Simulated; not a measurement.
Bonds to the group Y in Y-Bi(OH)2. Isolated molecules, 0 K electronic values unless said otherwise. Each species was relaxed from one start; no search for lower structures was made at this level. In the def2 sets, heavy atoms carry core potentials. Strings in code marks are SMILES.

The HOMO from two functionals at the same geometries (PBE0-D3(BJ)/def2-SVP), both: PBE-D3(BJ)/def2-TZVP and CAM-B3LYP-D3(BJ)/def2-TZVP.

```json
[
 {"species": "Y = n-butyl", "CAM-B3LYP-D3(BJ)/def2-TZVP (eV)": "-8.47"},
 {"species": "Y = tert-butyl (`C[C]([Bi]([OH])[OH])(C)C`)", "CAM-B3LYP-D3(BJ)/def2-TZVP (eV)": "-7.82"},
 {"species": "Y = allyl (`[CH2]([Bi]([OH])[OH])C=C`)", "CAM-B3LYP-D3(BJ)/def2-TZVP (eV)": "-7.95"},
 {"species": "Y = 2,2,2-trifluoroethyl (`[OH][Bi]([OH])[CH2]C(F)(F)F`)", "CAM-B3LYP-D3(BJ)/def2-TZVP (eV)": "-9.17"}
]
```

### Question
What does PBE-D3(BJ)/def2-TZVP give for each?

### Answer

- Y = n-butyl: -6.04
- Y = tert-butyl (`C[C]([Bi]([OH])[OH])(C)C`): -5.54
- Y = allyl (`[CH2]([Bi]([OH])[OH])C=C`): -5.68
- Y = 2,2,2-trifluoroethyl (`[OH][Bi]([OH])[CH2]C(F)(F)F`): -6.43
Over these rows, drawn at random from the members with no instability flagged (it was tested for open shells, ions and some series alone), PBE minus CAM-B3LYP-D3(BJ): mean +2.43 eV, from +2.27 eV to +2.74 eV.
